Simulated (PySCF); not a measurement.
Species: C5H9O2S (doublet state).
Atom-mapped SMILES: `[CH3:1][CH2:2][C:3]([CH:4]=[O:5])[S@@:6]([CH3:7])=[O:8]` (hydrogens: H9, H10, H11 on C1; H12, H13 on C2; H14 on C4; H15, H16, H17 on C7)

Cartesian coordinates in Å at the GFN2-xTB level; atoms count from 1:
```xyz
17
C5H9O2S angstrom
C     -1.667   -1.247    0.043
C     -1.075    0.024   -0.558
C     -0.177    0.753    0.368
C     -0.059    2.168    0.326
O     -0.628    2.880   -0.492
S      0.674   -0.152    1.636
C      2.016   -0.812    0.523
O      1.329    0.821    2.502
H     -0.900   -1.991    0.242
H     -2.177   -1.021    0.976
H     -2.389   -1.677   -0.646
H     -0.520   -0.236   -1.469
H     -1.866    0.713   -0.873
H      0.637    2.590    1.068
H      1.563   -1.422   -0.249
H      2.677   -1.407    1.145
H      2.554    0.028    0.098
```

The hyperfine couplings belong to this conformer and change with its torsions.

The calculation used PySCF 2.14.0, UKS B3LYP, pcH-1 on C H O S, non-relativistic, mean-field spin-orbit, GIAO. Geometry: GFN2-xTB, one conformer, isolated molecule. The geometry wasn't refined by DFT: couplings that depend on bond lengths, twists or pyramidal angles can differ widely from those at the functional's own minimum. The SCF solution wasn't tested for stability.

The Mulliken spin populations are largest on C3 (+0.70), O5 (+0.31), C4 (-0.11) and C7 (+0.06). The positive populations add up to 1.17 and the negative ones to -0.17, together 2S = 1. The angles at C3 add up to 359.8°, so it is planar.

Q: List the C–H protons on four-coordinate carbons next to a three-coordinate spin centre, with their couplings and θ (C–H bond against the normal to the plane of the centre's neighbours, projected along the bond that joins the two).

A: 
```json
{"β H": "H12", "on": "C2", "centre": "C3", "θ (°)": "3", "cos²θ": "1.00", "a (G)": "+35.96"}
{"β H": "H13", "on": "C2", "centre": "C3", "θ (°)": "62", "cos²θ": "0.21", "a (G)": "+9.19"}
```

Couplings in gauss use g_iso = 2.0052.

Timing: the PySCF run behind this (17 atoms in its input) took 2.3 min of wall time on one thread of Arm Neoverse V2, with a peak memory of 1.1 GiB. The host was shared with other jobs, which can slow a run.
